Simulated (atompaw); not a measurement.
# Pseudopotential generation for Th: PAW (atompaw), LDA (PW92), scalar-relativistic.

```json
{"Element": "Th", "Generator": "atompaw 4.2.0.5", "Type": "PAW", "Functional": "LDA (PW92)", "Relativity": "scalar-relativistic", "Frozen core": "[Xe] 4f14 5d10", "Valence charge": "12", "Reference configuration": "5f0 6s2 6p6 6d2 7s1 7p1", "Partial waves": "6s (bound): rc 2.35 bohr; 7s (bound): rc 3.00 bohr; 6p (bound): rc 3.00 bohr; 7p (bound): rc 2.65 bohr; 6d (bound): rc 3.00 bohr; 6d channel at 3.2 Ry: rc 3.00 bohr; 5f (bound, empty): rc 3.00 bohr; 5f channel at 1.65 Ry: rc 3.00 bohr", "Local potential": "vpsmatchnc scheme with l = 4 at -0.5 Ry, radius 2.35 bohr", "Core correction": "smooth core density matched at 2.40 bohr", "Augmentation charge": "gaussian compensation charge, radius 2.70 bohr; PAW radius 3.00 bohr; waves and projectors: custom rrkj vanderbiltortho"}
```

**Question.** Estimate the cutoffs (Ry, on a coarse ladder) from which the occupation-weighted sum of valence levels, in a spherical-Bessel basis at the reference potential, stays within 10 and 1 mRy of its value at 400 Ry.

**Answer.** 10 Ry and 18 Ry.

**Question.** What does a ghost test show?

**Answer.** Ghost states, extra bound levels that the all-electron valence spectrum of the same l lacks: s at -61.1 eV, p at -32.7 eV. A true bound ghost makes a file unfit for plane-wave use.

**Question.** Is the overlap operator S = 1 + Σ q|β⟩⟨β| positive definite (Bessel basis up to 400 Ry)?

**Answer.** Yes: its lowest eigenvalue is 0.06 (p channel).

The atompaw run behind this took 18 s on one thread (processor not recorded).
